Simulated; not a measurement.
Coupled-cluster diagnostics for the cluster SiC₃ (the lowest singlet isomer of a short search).

Geometry of the singlet (PBE-D4/def2-TZVP):

```xyz
4

Si    0.590   -0.870    1.183
C     0.634    0.339   -0.222
C    -0.720   -0.212    0.049
C    -0.504    0.743   -1.011
```

Correlated methods freeze 8 core orbitals. In CCSD on the charge 0 quintet the largest single amplitude is 0.15, so its Hartree–Fock determinant may place the open shell otherwise than the density functionals do. The structure comes from a short search, and lower isomers may exist.

Geometry of the charge 0 triplet (PBE-D4/def2-TZVP):

```tsv
atom	x (Å)	y (Å)	z (Å)
Si1	-0.5894	-0.2501	1.4798
C2	0.6781	-0.3637	0.0386
C3	-0.5640	0.4121	-0.3250
C4	0.4753	0.2017	-1.1934
```

Geometry of the charge 0 quintet (PBE-D4/def2-TZVP):

```csv
atom,x (Å),y (Å),z (Å)
Si1,-0.572,1.314,0.372
C2,0.858,0.201,0.016
C3,-0.714,-0.507,0.099
C4,0.429,-1.009,-0.488
```

Question: Estimate the CCSD(T) correlation energy, the shares of MP2 and (T), T1 and the reference's ⟨S²⟩ for: charge 0, singlet, own geometry in def2-TZVPP; charge 0, singlet, own geometry in def2-TZVPD; charge 0, triplet, own geometry in def2-TZVPP; charge 0, quintet, own geometry in def2-TZVPP; charge 1, doublet, vertical in def2-TZVPP; charge -1, doublet, vertical in def2-TZVPD; and the rough time on 4 threads of Arm Neoverse V2 on a shared host.

Answer: 
```
                          state       basis  correlation (eV)  MP2 share (%)  (T) share (%)     T1  ⟨S²⟩ (pure)  wall time                                          remarks
charge 0, singlet, own geometry  def2-TZVPP           -15.300           91.2            6.3  0.016  0.00 (0.00)      2.2 s                          restricted SCF unstable
charge 0, singlet, own geometry  def2-TZVPD           -15.318           91.2            6.3  0.016  0.00 (0.00)      3.4 s                          restricted SCF unstable
charge 0, triplet, own geometry  def2-TZVPP           -14.814           89.2            6.5  0.038  2.09 (2.00)        8 s                                                –
charge 0, quintet, own geometry  def2-TZVPP           -14.491           87.9            7.0  0.053  6.13 (6.00)        8 s  large T1 (0.053), spin-contaminated (⟨S²⟩ 6.13)
    charge 1, doublet, vertical  def2-TZVPP           -14.524           90.1            6.7  0.035  0.78 (0.75)        7 s                                                –
   charge -1, doublet, vertical  def2-TZVPD           -15.838           91.2            6.5  0.025  0.80 (0.75)       12 s                                                –
```
Customary marks for T1 are 0.02 (closed shells), 0.045 (open shells) and about 0.05 (3d metals). T1 exceeds 0.02 in 4 of 6 rows and 0.045 in 1; the higher it lies, the less the single-reference result can be trusted.
